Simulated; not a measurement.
Results of a calculation; reference values are marked as such.
Polarisability of the curium ion Cm4+, [Rn] 5f6, at imaginary frequency. Level of theory: non-relativistic Kohn-Sham, LB94 model potential, spin-polarised, spherical densities, point nucleus; open shells are filled with parallel spins first (spin-orbit coupling, left out, can overturn this in heavy ions); relativity is left out, which matters for an element this heavy (a radial shooting solver on a logarithmic mesh with Libxc functionals). Response by self-consistent Sternheimer equations with the Hartree and adiabatic LDA kernel.

w (hartree),alpha1(iw) (bohr^3)
0.00266,6.572
0.0143,6.571
0.0360,6.566
0.0697,6.551
0.118,6.512
0.186,6.425
0.280,6.249
0.413,5.916
0.605,5.334
0.892,4.436
1.35,3.277
2.12,2.088
3.59,1.110
6.94,0.4433
17.5,0.1043

Static values: alpha1 = 6.572 bohr^3 (0.9739 angstrom^3; uncoupled 12.55). C6 = 45.39, triple-dipole C9 = 211.4 atomic units. One-pole (London) frequency 4 C6 / (3 alpha1^2) = 1.401 hartree, against 2.355 for minus the highest occupied eigenvalue.

Run time: the calculation behind this took 4.4 s of wall time on one thread (processor not recorded).
